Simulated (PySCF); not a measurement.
# At⁺: ionisation energy

At⁺ [Xe] 4f14 5d10 6s2 6p4 (3P) → At²⁺ [Xe] 4f14 5d10 6s2 6p3 (4S), as a difference of total energies. Calculation: PySCF 2.14, in x2c-TZVPPall with one added diffuse shell each of s, p, d, f type (12s8p7d4f, 99 functions); scalar relativity by spin-free X2C-1e. Correlated levels: valence and next inner shell: [Kr] 4d10 4f14 frozen. The calculations carry no spin-orbit coupling.

```
                                method  ionisation energy (eV)
                                   UHF                  16.668
    MP2 (valence and next inner shell)                  17.431
SCS-MP2 (valence and next inner shell)                  17.424
   CCSD (valence and next inner shell)                  17.478
CCSD(T) (valence and next inner shell)                  17.519
```

How much does correlation contribute at CCSD(T) (valence and next inner shell)?

17.519 − (16.668) = 0.851 eV, measured against UHF.

Spin-orbit coupling is strong in these open shells (close to jj coupling). The scalar numbers leave it out and a first-order estimate fails, so it can dominate the gap to the real levels.

Errors of the correlated levels include the incompleteness of this basis and the frozen core.

For comparison: 17.88 ± 0.02 eV (semi-empirical (NIST evaluation); NIST Atomic Spectra Database, ionization energies).
